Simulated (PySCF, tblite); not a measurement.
Isomers of C2H4F4PSi (doublet state), one GFN2-xTB conformer each. Single-point energies are computed at B3LYP/pcH-1 (PySCF, gas phase, no added dispersion term), electronic only. GFN2-xTB treats the open shell by occupation alone, and not every SCF solution was tested for stability.

**Question.** Rank them by B3LYP/pcH-1 energy, lowest first (kcal/mol).
A. `[F:1][CH2:2][Si:3]([PH2:4])[C:5]([F:6])([F:7])[F:8]` (doublet state) with F1–C2–Si3–P4 62°, C2–Si3–P4–H -174° and -80°
B. `[F:1][CH2:2][Si@H:3]([PH:4])[C:5]([F:6])([F:7])[F:8]` (doublet state) with F1–C2–Si3–P4 -60°, C2–Si3–P4–H 67°
C. `[F:1][CH:2][Si@@H:3]([PH2:4])[C:5]([F:6])([F:7])[F:8]` (doublet state) with F1–C2–Si3–P4 74°, C2–Si3–P4–H -80° and -173°

**Answer.** B (0.0), A (6.9), C (15.0).

GFN2-xTB itself gives, in the same order: 0.0, 6.7, 21.2. Both levels put the same isomer lowest; measured from each level's own lowest isomer, the values differ by up to 6.2 kcal/mol (F[CH][Si@@H](P)C(F)(F)F: 21.2 against 15.0).

**Question.** What happens when harmonic zero-point energies from GFN2-xTB frequencies are added?

**Answer.** 
```
                 SMILES  ZPE (kcal/mol)  electronic (kcal/mol)  with ZPE (kcal/mol)
 FC[Si@H]([PH])C(F)(F)F            36.5                    0.0                  0.0
      FC[Si](P)C(F)(F)F            37.0                    6.9                  7.4
F[CH][Si@@H](P)C(F)(F)F            34.4                   15.0                 12.9
```

The zero-point energies span 2.6 kcal/mol. The order is unchanged.

Wall times with 12 atoms in the input: PySCF (3 runs), 66 to 84 s each. They ran on one thread of Arm Neoverse V1 or Arm Neoverse V2. The times give a sense of scale. The hosts were shared with other jobs, which can slow a run.
